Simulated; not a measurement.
Input:
A basis named .json is the Basis Set Exchange file of that set.

Input:
```yaml
crystal:
  periodic: [false, false, false]
  atoms:
    - {symbol: S, position_ang: [-0.05714061, -0.00577212, -0.46752045]}
    - {symbol: O, position_ang: [-0.03762095, -0.03658929, 1.03750798]}
    - {symbol: H, position_ang: [1.21521742, 0.38506813, -0.81973662]}
basis:
  gaussian:
    orbitals: cc-pV_T+d_Z.json
hamiltonian:
  xc: pbe
magnetization: {spin_polarized: true, initial_magnetization: 1}
correlation: {method: rpa, electrons: outside_noble_gas}
```

Task: Which total energy does the run end on?

Result: -473.59602 Eh (RPA@PBE/cc-pV(T+d)Z). The basis has 83 functions.

It need not be the lowest isomer of its formula.
